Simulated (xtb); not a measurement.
xtb input (GFN2-xTB):

```bash
xtb mol.xyz --gfn 2 --sp --chrg -1 --uhf 1
```
mol.xyz:
```
2

Al    -0.00000000    -0.00000000    -1.70357231
Br     0.00000000     0.00000000     0.63275543
```

Output:

```
           -------------------------------------------------
          |                Calculation Setup                |
           -------------------------------------------------

           -------------------------------------------------
          |                 G F N 2 - x T B                 |
           -------------------------------------------------

        Reference                      10.1021/acs.jctc.8b01176
      * Hamiltonian:
        H0-scaling (s, p, d)           1.850000    2.230000    2.230000
        zeta-weighting                 0.500000
      * Dispersion:
        s8                             2.700000
        a1                             0.520000
        a2                             5.000000
        s9                             5.000000
      * Repulsion:
        kExp                           1.500000    1.000000
        rExp                           1.000000
      * Coulomb:
        alpha                          2.000000
        third order                    shell-resolved
        anisotropic                    true
        a3                             3.000000
        a5                             4.000000
        cn-shift                       1.200000
        cn-exp                         4.000000
        max-rad                        5.000000

          ...................................................
          :                      SETUP                      :
          :.................................................:
          :  # basis functions                  20          :
          :  # atomic orbitals                  18          :
          :  # shells                            6          :
          :  # electrons                        11          :
          :  max. iterations                   250          :
          :  Hamiltonian                  GFN2-xTB          :
          :  restarted?                      false          :
          :  GBSA solvation                  false          :
          :  PC potential                    false          :
          :  electronic temp.          300.0000000     K    :
          :  accuracy                    1.0000000          :
          :  -> integral cutoff          0.2500000E+02      :
          :  -> integral neglect         0.1000000E-07      :
          :  -> SCF convergence          0.1000000E-05 Eh   :
          :  -> wf. convergence          0.1000000E-03 e    :
          :  Broyden damping             0.4000000          :
          :  net charge                         -1          :
          :  unpaired electrons                  1          :
          ...................................................

 iter      E             dE          RMSdq      gap      omega  full diag
   1     -5.1965405 -0.519654E+01  0.138E+01    0.00       0.0  T
   2     -5.2551260 -0.585855E-01  0.188E+01    0.00       1.0  T
   3     -5.2581703 -0.304434E-02  0.176E+01    0.00       1.0  T
   4     -5.2543965  0.377384E-02  0.128E+01    0.00       1.0  T
   5     -5.2604923 -0.609580E-02  0.134E+00    0.00       1.0  T
   6     -5.2604305  0.618027E-04  0.122E+00    0.00       1.0  T
   7     -5.2606868 -0.256334E-03  0.838E-01    0.00       1.0  T
   8     -5.2607393 -0.525037E-04  0.177E-01    0.00       1.0  T
   9     -5.2607410 -0.169467E-05  0.162E-02    0.00       4.4  T
  10     -5.2607410 -0.334113E-07  0.281E-02    0.00       2.5  T
  11     -5.2607411 -0.142608E-07  0.128E-03    0.00      55.2  T
  12     -5.2607411 -0.104048E-09  0.123E-03    0.00      57.4  T
  13     -5.2607411 -0.326246E-10  0.358E-05    0.00    1976.7  T
  14     -5.2607411 -0.435207E-13  0.236E-05    0.00    2990.0  T

   *** convergence criteria satisfied after 14 iterations ***

         #    Occupation            Energy/Eh            Energy/eV
      -------------------------------------------------------------
         1        2.0000           -0.6099059             -16.5964
         2        2.0000           -0.1930892              -5.2542
         3        2.0000           -0.1785583              -4.8588
         4        2.0000           -0.1785583              -4.8588
         5        2.0000           -0.0517293              -1.4076
         6        0.5000            0.0371242               1.0102 (HOMO)
         7        0.5000            0.0371242               1.0102 (LUMO)
         8                          0.1136300               3.0920
         9                          0.1497061               4.0737
        10                          0.1497061               4.0737
        11                          0.2087484               5.6803
       ...                                ...                  ...
        18                          1.3414982              36.5040
      -------------------------------------------------------------
                  HL-Gap            0.0000000 Eh            0.0000 eV
             Fermi-level            0.0149108 Eh            0.4057 eV

 SCC (total)                   0 d,  0 h,  0 min,  0.006 sec
 SCC setup                      ...        0 min,  0.000 sec (  4.240%)
 Dispersion                     ...        0 min,  0.000 sec (  0.800%)
 classical contributions        ...        0 min,  0.000 sec (  0.820%)
 integral evaluation            ...        0 min,  0.001 sec ( 12.546%)
 iterations                     ...        0 min,  0.004 sec ( 64.487%)
 molecular gradient             ...        0 min,  0.001 sec ( 13.046%)
 printout                       ...        0 min,  0.000 sec (  3.404%)

         :::::::::::::::::::::::::::::::::::::::::::::::::::::
         ::                     SUMMARY                     ::
         :::::::::::::::::::::::::::::::::::::::::::::::::::::
         :: total energy              -5.253995543183 Eh    ::
         :: gradient norm              0.062433408982 Eh/a0 ::
         :: HOMO-LUMO gap              0.000000000084 eV    ::
         ::.................................................::
         :: SCC energy                -5.260741050631 Eh    ::
         :: -> isotropic ES            0.144891384512 Eh    ::
         :: -> anisotropic ES         -0.005112787708 Eh    ::
         :: -> anisotropic XC         -0.006115519295 Eh    ::
         :: -> dispersion             -0.001122616327 Eh    ::
         :: repulsion energy           0.006745507447 Eh    ::
         :: add. restraining           0.000000000000 Eh    ::
         :: total charge              -1.000000000000 e     ::
         :::::::::::::::::::::::::::::::::::::::::::::::::::::

           -------------------------------------------------
          |                Property Printout                |
           -------------------------------------------------

    * Orbital Energies and Occupations

         #    Occupation            Energy/Eh            Energy/eV
      -------------------------------------------------------------
         1        2.0000           -0.6099059             -16.5964
         2        2.0000           -0.1930892              -5.2542
         3        2.0000           -0.1785583              -4.8588
         4        2.0000           -0.1785583              -4.8588
         5        2.0000           -0.0517293              -1.4076
         6        0.5000            0.0371242               1.0102 (HOMO)
         7        0.5000            0.0371242               1.0102 (LUMO)
         8                          0.1136300               3.0920
         9                          0.1497061               4.0737
        10                          0.1497061               4.0737
        11                          0.2087484               5.6803
        12                          0.2087484               5.6803
        13                          0.2993552               8.1459
Note: The following floating-point exceptions are signalling: IEEE_DENORMAL
normal termination of xtb
        14                          0.2993552               8.1459
        15                          0.2996130               8.1529
        16                          0.4004616              10.8971
        17                          0.4004616              10.8971
        18                          1.3414982              36.5040
      -------------------------------------------------------------
                  HL-Gap            0.0000000 Eh            0.0000 eV
             Fermi-level            0.0149108 Eh            0.4057 eV

     #   Z          covCN         q      C6AA      α(0)
     1  13 Al       0.789    -0.383   435.404    54.408
     2  35 Br       0.789    -0.617   202.537    22.945

 Mol. C6AA /au·bohr⁶  :       1170.990100
 Mol. C8AA /au·bohr⁸  :      96031.245580
 Mol. α(0) /au        :         77.352779

Wiberg/Mayer (AO) data.
largest (>0.10) Wiberg bond orders for each atom

 ---------------------------------------------------------------------------
     #   Z sym  total        # sym  WBO       # sym  WBO       # sym  WBO
 ---------------------------------------------------------------------------
     1  13 Al   0.806 --     2 Br   0.806
     2  35 Br   0.806 --     1 Al   0.806
 ---------------------------------------------------------------------------

Topologies differ in total number of bonds
Writing topology from bond orders to xtbtopo.mol

molecular dipole:
                 x           y           z       tot (Debye)
 q only:        0.000       0.000       0.494
   full:       -0.000       0.000       0.040       0.100
molecular quadrupole (traceless):
                xx          xy          yy          xz          yz          zz
 q only:        2.424       0.000       2.424       0.000       0.000      -4.848
  q+dip:        4.325       0.000       4.325       0.000      -0.000      -8.649
   full:        3.043       0.000       3.043       0.000      -0.000      -6.087

           -------------------------------------------------
          | TOTAL ENERGY               -5.253995543183 Eh   |
          | GRADIENT NORM               0.062433408982 Eh/α |
          | HOMO-LUMO GAP               0.000000000084 eV   |
           -------------------------------------------------

------------------------------------------------------------------------
------------------------------------------------------------------------
 total:
 SCF:
```
